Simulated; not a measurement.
Cost and result up the ladder for C₃₅H₃₆, a nanocrystal cut from cubic diamond (71 atoms). Total charge 0; singlet. Geometry: PBE-D4/def2-SVP.

```xyz
71

C     1.422   -0.638    1.984
C    -0.803   -1.730    1.652
C    -0.489   -0.079    3.535
C     0.314    1.651    1.882
C    -1.911    0.559    1.549
C     1.096   -2.269    0.117
C     3.344   -1.168    0.437
C     2.247    1.102    0.320
C     1.921   -0.530   -1.547
C    -1.147   -3.372   -0.234
C    -2.243   -1.101   -0.351
C    -0.343   -1.641   -1.885
C     0.000    0.000    0.000
C    -1.100    2.269   -0.086
C     0.832    1.719   -1.648
C    -1.432    0.608   -1.986
C     1.147    3.372    0.234
C    -3.344    1.168   -0.437
C     0.489    0.079   -3.535
C     0.177   -1.185    2.708
C     2.109   -1.734    1.147
C    -0.154   -2.845    0.809
C     1.011    0.537    1.062
C    -1.258   -0.577    0.724
C    -0.913    1.067    2.607
C    -0.088    2.806    0.944
C    -2.352    1.695    0.606
C     0.679   -1.127   -0.842
C     2.921   -0.022   -0.490
C     1.813    2.265   -0.593
C     1.482    0.606   -2.491
C    -1.571   -2.226   -1.161
C    -2.678    0.061   -1.263
C    -0.746   -0.488   -2.824
C    -0.431    1.167   -0.944
H     2.143   -0.249    2.740
H    -1.705   -2.137    2.165
H     0.215    0.297    4.308
H    -1.375   -0.483    4.071
H     1.040    2.030    2.638
H    -2.808    0.142    2.063
H     1.580   -3.070   -0.489
H     4.080   -0.801    1.185
H     3.848   -1.967   -0.149
H     2.965    1.483    1.083
H     2.401   -1.338   -2.146
H    -2.038   -3.804    0.271
H    -0.681   -4.189   -0.825
H    -3.138   -1.511    0.171
H     0.146   -2.445   -2.483
H    -1.406    3.098   -0.765
H     0.519    2.551   -2.320
H    -1.736    1.445   -2.657
H     1.865    3.776    0.980
H     0.854    4.217   -0.426
H    -4.254    0.774    0.066
H    -3.674    1.995   -1.102
H     0.969   -0.710   -4.154
H     0.191    0.897   -4.225
H     0.487   -2.020    3.375
H     2.408   -2.566    1.823
H     0.158   -3.671    1.486
H    -1.398    1.874    3.200
H    -0.578    3.603    1.546
H    -2.828    2.499    1.210
H     3.812    0.394   -1.009
H     2.711    2.669   -1.111
H     2.382    1.018   -3.000
H    -2.291   -2.601   -1.921
H    -3.392   -0.326   -2.023
H    -1.471   -0.872   -3.575
```

The program on 2 threads of AMD EPYC 7R13 on a shared host and a share (18 GiB) of an NVIDIA H100 80GB HBM3. Times are rough, and most runs start from the orbitals of an earlier one. PBE0-D4/def2-SVP serves as the yardstick here, not as an exact answer. Differences are given only for rows in sets of like size (and for xTB, whose basis is part of the method), since another set adds its own error. Binding counts from free atoms at the same level (C triplet, H doublet; other spins of the atoms weren't run), without zero-point energy or a counterpoise term.

B3LYP takes the VWN-RPA correlation. Single mean-field runs in def2-SVP, def2-mTZVP are fitted with def2-universal-jkfit.

| level | functions | wall time | binding energy per atom (eV) | difference from PBE0-D4/def2-SVP (eV) |
| --- | --- | --- | --- | --- |
| PBE-D4/def2-SVP | 670 | 17 s | 5.28 | 0.06 |
| LDA (SPW92)/def2-SVP (with forces) | 670 | 17 s | 5.92 | 0.70 |
| HF/STO-3G | 211 | 17 s | 4.65 | – |
| B3LYP-D4/def2-SVP | 670 | 17 s | 5.09 | -0.13 |
| PBE0-D4/def2-SVP | 670 | 19 s | 5.22 | 0.00 |
| r2SCAN-D4/def2-mTZVP | 773 | 19 s | 5.01 | – |
| r2SCAN-D4/def2-SVP (with forces) | 670 | 24 s | 5.13 | -0.09 |
